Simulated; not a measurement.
Reaction (ligand exchange at the Si–C bond): `C=C([SiH3])S` + `OC(O)=S` → `OC(=S)O[SiH3]` + `C=CS`

Gas-phase electronic energies from the program, PBE0-D4/def2-TZVP geometries. CBS: MP2 limit from def2 TZ/QZ plus the TZ coupled-cluster correction, frozen cores. This one scheme is used for every species. DFT in def2-TZVPP. Each species was taken in one conformer, which may not be the lowest.

```json
{"level": "PBE-D4", "ΔE (kcal/mol)": "-19.5"}
{"level": "ωB97X-V", "ΔE (kcal/mol)": "-22.2"}
```

(1) What does CCSD(T)/CBS give? (Estimate.)

Largest T1 diagnostic among the species: 0.016.

Results:

(1) The calculation gave: -22.2 kcal/mol. The listed levels differ from it by 2.7, 0.0 kcal/mol.

From PBE to PBE0 (25 % exact exchange), in def2-TZVPP and without D4, ΔE moves by −1.0 kcal/mol. In def2-TZVPP, CCSD(T) changes the Hartree–Fock value by +3.5 kcal/mol (the triples alone add +0.5 kcal/mol) and MP2 changes it by +3.4 kcal/mol.

CCSD(T)/CBS has its own doubt, a few kJ/mol and more with outer-core shells, so smaller differences from it don't rank the levels.

Wall times of runs on species here (6 to 10 atoms): PBE-D4/def2-TZVPP single point (4 runs), 0.7 to 3.5 s each; CCSD(T)/def2-TZVPP single point (4 runs), 6 s to 2 min each. They ran on 2 to 4 threads of various Arm Neoverse and Intel Xeon processors. The hosts were shared, so the times are rough. The program was a development build.
